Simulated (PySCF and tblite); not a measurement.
The numbers below are computed, except where a source is named.
System: C₂H₈BNO, numbered as in [CH3:1][NH:2][BH:3][O:4][CH3:5].

For the rotation about the B3–O4 bond (torsion N2–B3–O4–C5 from 0° to 180°, rising): electronic barrier 7.58 kcal/mol, zero-point change -0.84 kcal/mol, thermal and entropy terms at 250 K a further 0.10 kcal/mol (symmetry numbers apart). The minimum is Cs, the saddle C1. Level: PBE0/pcSseg-1 + D3(BJ) on PBE0-D3(BJ)/def2-SVP stationary points, with GFN2-xTB thermal terms. Rates follow Eyring's equation with the number of equivalent paths and no tunnelling. (PySCF 2.14 with density fitting, tblite 0.8.)

**Question.** How many equivalent paths lead out of the minimum?

**Answer.** 2: the symmetry number of the minimum is 1, that of the saddle displaced along its mode 1, and the displaced saddle is chiral while the minimum is not, which doubles the count.

**Question.** Work out the rate at 250 K.

**Answer.** ΔG‡ = 6.84 kcal/mol; k_B T/h = 5.2×10¹² s⁻¹; exp(−ΔG‡/RT) = 1×10⁻⁶; times 2 gives k = 1.1×10⁷ s⁻¹. Wigner's tunnelling factor for the 240i cm⁻¹ mode would be 1.08.

Time and hardware: the calculation behind this (13 atoms in its input) needed 2.2 min on one thread of AMD EPYC 7B13, with a peak memory of 0.6 GiB. The host was shared with other jobs.
